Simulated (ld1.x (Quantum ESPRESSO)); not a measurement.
**Logarithmic derivatives: chromium, ultrasoft**

Cr, ultrasoft, made with ld1.x (Quantum ESPRESSO) 7.5 (LDA (PZ), scalar-relativistic). Core [Ne], reference 3s2 3p6 3d5 4s0 4p0 (charge +1). Waves: 3s (bound): rcut 1.50, rcutus 1.80 bohr; 4s (bound, empty): rcut 1.50, rcutus 1.80 bohr; 3p (bound): rcut 1.30, rcutus 1.45 bohr; 4p (bound, empty): rcut 1.30, rcutus 1.45 bohr; 3d (bound): rcut 1.70, rcutus 2.30 bohr; 3d channel at 1.65 Ry: rcut 1.70, rcutus 2.30 bohr. Local part: all-electron potential smoothed inside 1.15 bohr (lloc = -1). Core correction: Bessel-smoothed model core, default radius (core density twice the valence density). Augmentation charge: built from norm-conserving waves at rcut, not smoothed further.

The phase is arctan(r·u′/u) with u = r·R(r), unwrapped; energies in Ry, scanned from -8 to 5 Ry. A pole is an energy at which the radial function vanishes at the test radius. The pseudo phase is shifted by a multiple of π to meet the all-electron one at the reference energy, and phase errors are pseudo minus all-electron; the curves can meet again beyond the range given. Levels narrower than the energy grid can be missing from the lists of poles.

Question: For each channel, where are the poles, and over which energies does the pseudopotential scatter like the atom?

Answer:

```
channel  radius (bohr)  reference energy (Ry)  poles, all-electron       poles, pseudo  unbroken range about the reference energy with phases within 0.05 rad  phase error 1 Ry above the reference energy (rad)
      s           2.50                  -0.75          -5.90, 1.91         -5.90, 3.36                                       not even at the reference energy                                             +0.752
      p           2.50                  -0.45          -3.81, 2.91  -3.81, -1.98, 4.16                                       not even at the reference energy                                             +0.693
      d           2.50                  -0.75          -0.48, 4.50         -0.43, 4.42                                                           -0.8 to -0.4                                             +0.121
```

A Bessel basis up to 400 Ry misses an occupied level by 0.53 Ry, so cutoffs and ghosts were not judged. Its overlap operator is not positive definite in a basis up to 400 Ry (lowest eigenvalue s -0.15, p -0.61), so the file is unfit for use: the generalised eigenproblem breaks down once the basis is large enough, and its test numbers describe a broken file.

Phases in the d channel:

```csv
E (Ry),all-electron,pseudo
-8.00,1.426,1.428
-7.76,1.424,1.426
-7.52,1.421,1.424
-7.28,1.419,1.421
-7.04,1.416,1.419
-6.80,1.413,1.416
-6.56,1.410,1.414
-6.32,1.407,1.411
-6.08,1.403,1.407
-5.84,1.400,1.404
-5.60,1.396,1.401
-5.36,1.392,1.397
-5.12,1.387,1.393
-4.88,1.382,1.389
-4.64,1.377,1.384
-4.40,1.371,1.379
-4.16,1.365,1.374
-3.92,1.358,1.368
-3.68,1.350,1.361
-3.44,1.341,1.353
-3.20,1.331,1.345
-2.96,1.320,1.335
-2.72,1.306,1.324
-2.48,1.290,1.310
-2.24,1.269,1.293
-2.00,1.243,1.271
-1.76,1.206,1.240
-1.52,1.149,1.191
-1.28,1.042,1.096
-1.04,0.740,0.818
-0.80,-0.659,-0.649
-0.56,-1.482,-1.458
-0.32,-1.681,-1.630
-0.08,-1.783,-1.706
0.16,-1.861,-1.755
0.40,-1.940,-1.792
0.64,-2.034,-1.827
0.88,-2.164,-1.860
1.12,-2.363,-1.896
1.36,-2.692,-1.936
1.60,-3.190,-1.984
1.84,-3.701,-2.043
2.08,-4.046,-2.121
2.32,-4.251,-2.228
2.56,-4.378,-2.383
2.80,-4.464,-2.624
3.04,-4.526,-2.995
3.28,-4.572,-3.475
3.52,-4.610,-3.911
3.76,-4.640,-4.217
4.00,-4.667,-4.429
4.24,-4.690,-4.595
4.48,-4.710,-4.753
4.72,-4.730,-4.942
4.96,-4.749,-5.241
```

Cost: the run behind this needed 2.7 s of wall time on one thread (processor not recorded).
